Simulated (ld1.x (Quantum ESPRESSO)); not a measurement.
**PBE RRKJ dataset for molybdenum, non-relativistic all-electron reference.**

Input for ld1.x (Quantum ESPRESSO) 7.5:

```
&input
   title='Mo', zed=42., rel=0, dft='PBE', iswitch=3,
   config='[Kr] 4d5 5s1 5p0',
   nld=3, rlderiv=4.55, eminld=-2.0, emaxld=5.0, deld=0.02
 /
 &inputp
   pseudotype=2, tm=.false., rho0=0.005, lloc=2,
   nlcc=.true., new_core_ps=.true., rcore=2.05,
   file_pseudopw='Mo.UPF', file_wfcaegen='ae.wfc', file_wfcncgen='nc.wfc', file_beta='beta', file_chi='chi'
 /
3
5S  1  0   1.00   0.00  2.85  2.85  0.0
5P  2  1   0.00   0.00  4.20  4.20  0.0
4D  3  2   5.00   0.00  2.45  2.45  0.0
 &test
   configts(1)='4d5 5s1 5p0'
 /
```

Command:

```bash
ld1.x < Mo.in > Mo.out
```

Resulting log (shortened: banner, matrices, multipoles, cross overlaps and the repeated all-electron block are left out):

```
[... start of the log left out ...]

     s(1S/1S) =  1.000000  <r> =   0.0363  <r2> =    0.0018  r(max) =   0.0241
     s(2S/2S) =  1.000000  <r> =   0.1587  <r2> =    0.0296  r(max) =   0.1336
     s(2P/2P) =  1.000000  <r> =   0.1360  <r2> =    0.0226  r(max) =   0.1054
     s(3S/3S) =  1.000000  <r> =   0.4407  <r2> =    0.2223  r(max) =   0.3965
     s(3P/3P) =  1.000000  <r> =   0.4357  <r2> =    0.2207  r(max) =   0.3819
     s(4S/4S) =  1.000000  <r> =   1.1361  <r2> =    1.4639  r(max) =   1.0124
     s(4P/4P) =  1.000000  <r> =   1.2494  <r2> =    1.7924  r(max) =   1.0777
     s(3D/3D) =  1.000000  <r> =   0.4145  <r2> =    0.2064  r(max) =   0.3246
     s(4D/4D) =  1.000000  <r> =   1.9653  <r2> =    4.8893  r(max) =   1.3666
     s(5S/5S) =  1.000000  <r> =   3.7296  <r2> =   16.0611  r(max) =   3.0414
     s(5P/5P) =  1.000000  <r> =   5.4753  <r2> =   35.5653  r(max) =   4.2094

     ------------------------ End of All-electron run ------------------------

     --------------------- Generating NC pseudopotential ---------------------

      Generating local pot.: lloc=2, matching radius rcloc =   2.4500

      Computing core charge for nlcc:

       r > 2.06 : true rho core
      Core charge pseudized with two Bessel functions
      Integrated core pseudo-charge :   7.52
     Message from routine compute phi:
     negative determinant

      ld=   0.107469 f2ae -0.302059 faenor  0.275740
           0        1230        1229   100.71858912216196

 %%%%%%%%%%%%%%%%%%%%%%%%%%%%%%%%%%%%%%%%%%%%%%%%%%%%%%%%%%%%%%%%%%%%%%%%%%%%%%
     Error in routine compute_chi (1):
     n is too large
 %%%%%%%%%%%%%%%%%%%%%%%%%%%%%%%%%%%%%%%%%%%%%%%%%%%%%%%%%%%%%%%%%%%%%%%%%%%%%%

     stopping ...
```

The run stopped because the Bessel-function wave could not be built (negative determinant in compute_phi), and the routine for χ then failed on it.

The run took about 0.08 s on one core of a shared server CPU.
